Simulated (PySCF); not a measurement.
# Calculated NMR data

[PySCF: GIAO PBE0/pcSseg-1 shieldings; geometry from GFN2-xTB; a single conformation; fast rotation and ring inversion assumed for equivalent nuclei; non-relativistic Hamiltonian; gas phase]

Referencing at the same level of theory: ¹H, ¹³C vs TMS. Splittings of carbon signals by F and P are missing where no couplings were computed. Where no couplings were computed, multiplicities follow the n + 1 count of equivalent neighbours, and m marks all less simple cases (inequivalent or close neighbours, rings, F or P nearby). Shifts are as computed. Against solution values, carbons near 30 ppm lie about +3 ppm off and those near 130 ppm about +5 ppm. Of 1211 compounds with measured shifts, 218 miss one by over three times the rms of a fit or turn the order of signals round; such compounds aren't used in these exercises.

**1.** `N(=C)[SiH2]OC(C)C`, C4H11NOSi. ¹H NMR (500 MHz, computed): δ 8.70 (m, 1H), 8.55 (m, 1H), 5.14 (s, 2H), 4.32 (sept, 1H), 1.34 (d, 6H). ¹³C{¹H} NMR (computed): δ 169.1, 71.4, 28.1.

**2.** SMILES FC(F)(F)OC=C1CCC1, C6H7F3O. ¹H NMR (500 MHz, computed): δ 6.50 (m, 1H), 2.95 (m, 2H), 2.89 (m, 2H), 2.12 (m, 2H). ¹³C{¹H} NMR (computed): δ 137.9, 133.7, 130.3, 26.9, 26.6, 16.7.

Time and hardware: of two timed runs behind this (PBE0/pcSseg-1 NMR shielding; inputs of 17 to 18 atoms), the shorter needed 31 s of wall time and the longer 49 s, on one thread of Arm Neoverse N1 (where recorded). Some hosts were shared with other jobs, which can slow a run.
